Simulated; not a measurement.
Computed with an electronic-structure code on PBE0-D4/def2-TZVP structures; ΔE is electronic, products minus reactants. CBS: MP2 limit from def2 TZ/QZ plus the TZ coupled-cluster correction, frozen cores. This one scheme is used for every species. DFT in def2-TZVPP. B3LYP here is the variant with VWN-RPA as its local correlation; programs differ in this. HSE06 is defined as in plane-wave codes. For Ga outer-core shells are correlated without core-valence functions, which leaves a few kJ/mol of doubt a bond. Scalar relativity is left out up to krypton. One conformer a species, not always the lowest.

`C[SiH](N)[GaH2]` + H₂O → `C[SiH](O)[GaH2]` + NH₃  (formal hydrolysis of the Si–N bond)

```csv
level,ΔE (kcal/mol),difference from CCSD(T)/CBS
LDA (SPW92),-8.2,0.7
PBE-D4,-8.6,0.3
revPBE-D4,-8.2,0.7
BLYP-D4,-9.6,-0.7
r2SCAN-D4,-9.6,-0.7
PBE0-D4,-8.7,0.2
B3LYP-D4,-9.7,-0.8
r2SCANh-D4,-9.6,-0.7
r2SCAN0-D4,-9.5,-0.6
HSE06-D4,-8.7,0.2
BHLYP-D4,-10.2,-1.3
CAM-B3LYP-D4,-10.2,-1.3
ωB97M-V,-9.6,-0.7
B2PLYP,-10.3,-1.4
PBE-QIDH,-9.2,-0.3
PBE,-9.2,-0.3
revPBE,-9.5,-0.6
BLYP,-10.8,-1.9
r2SCAN,-9.8,-0.9
PBE0,-9.2,-0.3
B3LYP,-10.6,-1.7
r2SCANh,-9.7,-0.8
r2SCAN0,-9.6,-0.7
HSE06,-9.1,-0.2
BHLYP,-10.9,-2.0
CAM-B3LYP,-10.7,-1.8
LC-ωPBE,-9.4,-0.5
HF/def2-SVP,-10.4,-1.5
MP2/def2-SVP,-9.1,-0.2
CCSD/def2-SVP,-9.2,-0.3
CCSD(T)/def2-SVP,-9.1,-0.2
HF/def2-TZVPP,-11.8,-2.9
SCS-MP2/def2-TZVPP,-10.0,-1.1
CCSD(T)/def2-TZVPP,-9.5,-0.6
HF/def2-QZVPP,-11.8,-2.9
MP2/def2-QZVPP,-8.9,0.0
SCS-MP2/def2-QZVPP,-9.6,-0.7
HF/CBS(def2),-11.8,-2.9
MP2/CBS(def2),-8.7,0.2
CCSD/CBS(def2),-9.2,-0.3
CCSD(T)/CBS,-8.9,0
```

Largest T1 diagnostic among the species: 0.012.

In def2-TZVPP, CCSD(T) changes the Hartree–Fock value by +2.2 kcal/mol (the triples alone add +0.2 kcal/mol) and MP2 changes it by +2.5 kcal/mol. Leaving LDA and LC-ωPBE aside and taking each functional with its dispersion term where it has one, the values, not all of them listed here, spread over 2.2 kcal/mol, from B97M-V to revPBE-D4. LDA lies +1.0 kcal/mol from PBE without D4. The D4 term adds +0.9 kcal/mol with B3LYP and +0.5 kcal/mol with PBE0; it sums over pairs of atoms, weighted by their polarisabilities, and B3LYP, whose exchange is more repulsive, gets the larger term.

CCSD(T)/CBS has its own doubt, a few kJ/mol and more with outer-core shells, so smaller differences from it don't rank the levels.

Wall times of runs on species here (3 to 12 atoms): BLYP-D4/def2-TZVPP single point (4 runs), 0.2 to 4 s each; BHLYP-D4/def2-TZVPP single point (4 runs), 0.25 to 7 s each; B3LYP-D4/def2-TZVPP single point (4 runs), 0.25 to 11 s each; CCSD(T)/def2-SVP single point (4 runs), 0.15 to 13 s each; wB97M-V/def2-TZVPP single point (4 runs), 0.55 to 26 s each; CCSD(T)/def2-TZVPP single point (4 runs), 0.3 s to 12 min each. They ran on 2 to 4 threads of AMD EPYC 7R13 or Arm Neoverse V1 (where recorded). Some hosts were shared with other jobs. The program was a development build.
